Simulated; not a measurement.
Program: an electronic-structure code. Geometries: PBE0-D4/def2-TZVP. ΔE: electronic, gas phase. CCSD(T)/CBS adds triple-zeta CCSD(T) − MP2 to the extrapolated MP2 energy (def2 sets, frozen cores). This one scheme is used for every species. DFT in def2-TZVPP. B3LYP here is the variant with VWN-RPA as its local correlation; programs differ in this. def2 core potentials past Kr. For Sn outer-core shells are correlated without core-valence functions, which leaves a few kJ/mol of doubt a bond. One conformer a species, not always the lowest.

Reaction (hydrogenolysis of a C–F bond): `C=[C](F)[SnH2][CH3]` + H₂ → `C=[CH][SnH2][CH3]` + H–F

(1) Is it downhill or uphill in electronic energy at CCSD(T)/CBS, and by how much? (An estimate is asked.)

(2) What do these levels give: B3LYP-D4, r2SCAN, PBE0, CCSD/def2-TZVPP, HF/def2-QZVPP, HF/CBS(def2)? (Best estimate.)

Largest T1 diagnostic among the species: 0.013.

Answers

(1) The calculation gave: Downhill: ΔE = -1.02 eV.

(2) The calculation gave: B3LYP-D4 -0.84, r2SCAN -0.79, PBE0 -0.91, CCSD/def2-TZVPP -1.03, HF/def2-QZVPP -1.03, HF/CBS(def2) -1.03 eV.

From PBE to PBE0 (25 % exact exchange), in def2-TZVPP and without D4, ΔE moves by −0.12 eV.

Wall times of runs on species here (2 to 12 atoms): CCSD(T)/def2-QZVPP single point (2 runs), 0.15 to 0.75 s each on 2 threads; CCSD(T)/def2-TZVPP single point (4 runs), 0.1 s to 9.9 min each on 2 to 4 threads. They ran on AMD EPYC or Intel Xeon Platinum 8581C (where recorded). Some hosts were shared with other jobs. The program was a development build.
